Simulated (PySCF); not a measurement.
Isomers of C6H12Si, one GFN2-xTB conformer each. Single-point energies are computed at PBE0/pcSseg-1 (PySCF, gas phase, no added dispersion term), electronic only.

Question: Rank them by PBE0/pcSseg-1 energy, lowest first (kcal/mol).
A. `[CH2:1]1[CH2:2][CH:3]1[CH:4]1[CH2:5][SiH2:6][CH2:7]1` with C2–C3–C4–C5 88°, C1–C2–C3–C4 110°, C3–C4–C5–Si6 133°, C4–C5–Si6–C7 -9°, C5–Si6–C7–C4 9°
B. `C[Si]1(CC=CC1)C`
C. `[CH3:1][CH2:2][CH2:3][C:4]#[C:5][CH2:6][SiH3:7]` with C1–C2–C3–C4 64°
D. `CC#C[Si](C)(C)C` (1-(trimethylsilyl)propyne)

Answer: B (0.0), D (18.2), A (41.9), C (52.3).

As drawn, the lowest has a C=C bond outside aromatic rings, which the highest lacks; the highest has a C≡C bond, which the lowest lacks. GFN2-xTB itself gives, in the same order: 0.0, 21.4, 0.7, 7.9. Both levels put the same isomer lowest; measured from each level's own lowest isomer, the values differ by up to 44.4 kcal/mol (CCCC#CC[SiH3]: 7.9 against 52.3).

Q: Which frontier levels, dipoles and rotational constants go with these structures?

A: 
```tsv
SMILES	HOMO (eV, PBE0/pcSseg-1)	LUMO (eV)	dipole (D)	A, B, C (MHz)
C[Si]1(C)CC=CC1	-6.87	0.93	0.66	3069, 1621, 1599
CC#C[Si](C)(C)C	-7.38	0.81	0.73	2993, 1034, 1034
C1CC1C1C[SiH2]C1	-7.73	0.52	0.23	6021, 1182, 1060
CCCC#CC[SiH3]	-6.96	0.71	0.14	3703, 926.9, 777.3
```

Run times: 4 timed runs behind this (PBE0/pcSseg-1 NMR shielding; inputs of 19 atoms) needed 23 s to 1.8 min of wall time each, on one thread of various Arm Neoverse and Intel Xeon processors. The hosts were shared, so the times are rough.
